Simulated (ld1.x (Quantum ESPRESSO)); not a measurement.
**Pseudopotential generation for tellurium: RRKJ, PBE, fully relativistic.**

Te, norm-conserving RRKJ (Kleinman–Bylander form), made with ld1.x (Quantum ESPRESSO) 7.5 (PBE, fully relativistic). Core [Ar] 3d10, reference 4s2 4p6 4d10 5s2 5p4. Waves: 4s (bound): rc 1.10 bohr; 4d (bound): rc 1.15 bohr; 4p (bound): rc 1.10 bohr. Local part: the p channel. Core correction: a·sin(br)/r model core inside 0.90 bohr. rho0 = 0.001.

Open shells are filled in proportion to 2j + 1 (rel_dist='average').

Occupied shells without a wave of their own: 5p, 5s. They enter only through the test configuration that unscreens the potential, and ld1.x also counts them in the model core charge.

All-electron outer shells of the reference configuration (PBE, scalar-relativistic, ld1.x):

```csv
shell,level (eV),outermost node (bohr),outermost maximum (bohr)
3p,-803.91,0.13,0.29
3d,-560.05,–,0.24
4s,-164.39,0.38,0.70
4p,-114.41,0.38,0.74
4d,-41.65,0.36,0.81
5s,-15.11,0.91,1.80
5p,-5.95,1.00,2.17
```

Task: Tests: 4s2 4p6 4d10 5s2 5p3; 4s2 4p6 4d10 5s2 5p2; 4s2 4p6 4d10 5s2 5p1; 4s2 4p6 4d10 5s2 5p4.3; 4s2 4p5 4d10 5s2 5p4; 4s2 4p6 4d9 5s2 5p5; 4s2 4p6 4d10 5s0 5p6. Which has the largest error in its energy relative to the reference configuration, and how large is it?

Result: 4s2 4p6 4d10 5s2 5p1, with -2687 meV (all-electron minus pseudo) on +54.63 eV.

A Bessel basis up to 400 Ry misses an occupied level by 1.70 Ry, so cutoffs and ghosts were not judged. The potential misses its own reference levels by up to 6.6 eV, so it is not fit for use. ld1.x takes every shell without a wave as core, so the model core holds the 5p, 5s electrons as well and exchange and correlation see them twice. This cancels in the reference configuration, but the file is broken for other ones, and its errors say nothing about a proper core correction.

The calculation behind this took 2.5 s of wall time on one thread (processor not recorded).
